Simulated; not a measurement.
`CB(Cl)O[SiH3]` + CH₃NH₂ → `CNB(C)Cl` + `O[SiH3]` at 600 K and 1 bar (ligand exchange at a B–O bond).

Calculated with an electronic-structure code (gas phase, PBE0-D4/def2-TZVP geometries, no zero-point term in ΔE). CBS: MP2 limit from def2 TZ/QZ plus the TZ coupled-cluster correction, frozen cores. One conformer a species, not always the lowest.

```
        species  CCSD(T)/CBS energy (Eh)  H − E (kJ/mol)  S (J/(mol·K))
`CB(Cl)O[SiH3]`               -890.63314           255.2          462.5
         CH₃NH₂                -95.75281           199.3          283.8
     `CNB(C)Cl`               -619.69503           318.7          432.4
      `O[SiH3]`               -366.69042           135.7          307.9
```

H − E and S are ideal-gas, rigid-rotor, harmonic terms from PBE0-D4/def2-TZVP, for one conformer and one mirror image of each species. 1 Eh = 2625.50 kJ/mol, R = 8.31446 J/(mol·K).

Q: By hand: ΔE, ΔH, ΔS and ΔG.

A: ΔE = (-619.69503) + (-366.69042) − (-890.63314) − (-95.75281) = 0.00050 Eh = 1.3 kJ/mol. Δ(H − E) = 318.7 + 135.7 − 255.2 − 199.3 = -0.1, so ΔH = 1.2 kJ/mol. ΔS = 432.4 + 307.9 − 462.5 − 283.8 = -6.0 J/(mol·K). ΔG = 1.2 − 600 × (-6.0)/1000 = 4.8 kJ/mol.

Q: By hand: the equilibrium constant, and the temperature at which ΔG would vanish if ΔH and ΔS stayed fixed.

A: log₁₀ K = −ΔG/(RT ln 10) = -0.4. ΔH and −TΔS have one sign here, so there is no such temperature. One of them is within its doubt of zero, so this could turn.

TΔS isn't small against ΔH here. The sign of ΔG lies within the doubt. A doubt of 5 kJ/mol in ΔE shifts log₁₀ K by 0.4 here. Other conformers and mirror images would add mixing entropy, several J/(mol·K) or more a flexible species. These are equilibria of isolated gas molecules and say nothing of rates. Largest T1 diagnostic: 0.012 (customary marks: 0.02 for closed shells, 0.045 for open ones).

Wall times of runs on species here (6 to 12 atoms): PBE0-D4/def2-TZVP relaxation (4 runs), 4.4 to 55 s each; PBE0-D4/def2-TZVP vibrational analysis (4 runs), 22 s to 2.7 min each. They ran on 2 to 4 threads of Arm Neoverse V2 (where recorded). Some hosts were shared, and the program was a development build.
